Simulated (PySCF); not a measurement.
C2H10FNSi2. Atoms are numbered in the order given.

```xyz
16

F     -2.7071     1.0232     0.9966
C     -2.5363    -0.2312     0.4113
Si    -1.2044    -0.1169    -0.9469
N      0.3558     0.3656    -0.3717
C      1.1786    -0.4141     0.5482
Si     3.0238    -0.2385     0.1244
H     -3.5053    -0.5711    -0.0017
H     -2.2497    -0.9540     1.1984
H     -1.6331     0.9039    -1.9414
H     -1.1160    -1.4800    -1.5560
H      0.5839     1.3548    -0.3969
H      1.0027    -0.1636     1.6148
H      0.9187    -1.4834     0.4491
H      3.8747    -0.9201     1.1462
H      3.3724     1.2141     0.0978
H      3.2996    -0.8213    -1.2195
```

Coordinates come from a B3LYP-D3(BJ)/def2-SVP optimisation. The structure was generated by enumeration, and PubChem lists no compound with its InChIKey, so it may never have been made. The values are those of a single conformer.

Computed with PBE/def2-TZVP in PySCF.

ESP charges are fitted to the potential on shells at 1.4 to 2.0 van der Waals radii. Atomic charges (e):

| atom | meta-Löwdin | IAO | Löwdin | Mulliken | ESP fit |
|---|---|---|---|---|---|
| F1 | -0.31 | -0.32 | 0.08 | -0.21 | -0.21 |
| C2 | -0.18 | -0.28 | -0.47 | -0.06 | -0.01 |
| Si3 | 0.68 | 0.85 | 0.19 | 0.21 | 0.25 |
| N4 | -0.55 | -0.65 | -0.10 | (withheld) | -0.47 |
| C5 | -0.33 | -0.42 | -0.47 | (withheld) | -0.07 |
| Si6 | 0.42 | 0.56 | 0.23 | 0.14 | 0.07 |
| H7 | 0.12 | 0.15 | 0.12 | 0.10 | 0.08 |
| H8 | 0.12 | 0.14 | 0.12 | 0.10 | 0.07 |
| H9 | -0.09 | -0.12 | -0.02 | -0.02 | -0.05 |
| H10 | -0.11 | -0.14 | -0.03 | -0.04 | -0.07 |
| H11 | 0.23 | 0.27 | 0.17 | (withheld) | 0.31 |
| H12 | 0.11 | 0.14 | 0.13 | (withheld) | 0.09 |
| H13 | 0.12 | 0.15 | 0.14 | (withheld) | 0.12 |
| H14 | -0.08 | -0.11 | -0.03 | (withheld) | -0.04 |
| H15 | -0.08 | -0.11 | -0.03 | (withheld) | -0.03 |
| H16 | -0.08 | -0.10 | -0.03 | (withheld) | -0.03 |

Problem. Some entries are withheld; supply them. (Estimate from the structure and the level; the computed values follow.)

Solution. 
- N4, Mulliken: -0.36
- C5, Mulliken: -0.24
- H11, Mulliken: 0.21
- H12, Mulliken: 0.12
- H13, Mulliken: 0.12
- H14, Mulliken: -0.03
- H15, Mulliken: -0.03
- H16, Mulliken: -0.02

Computed Mayer and Wiberg (Löwdin basis) orders of the bonds:
```tsv
bond	Mayer	Wiberg
F1–C2	0.99	1.66
C2–Si3	0.95	1.15
Si3–N4	1.20	1.44
N4–C5	0.97	1.38
C5–Si6	1.00	1.18
C2–H7	0.93	0.90
C2–H8	0.94	0.90
Si3–H9	0.95	0.91
Si3–H10	0.92	0.91
N4–H11	0.91	0.89
C5–H12	0.93	0.87
C5–H13	0.93	0.85
Si6–H14	0.94	0.95
Si6–H15	0.95	0.95
Si6–H16	0.95	0.96
```
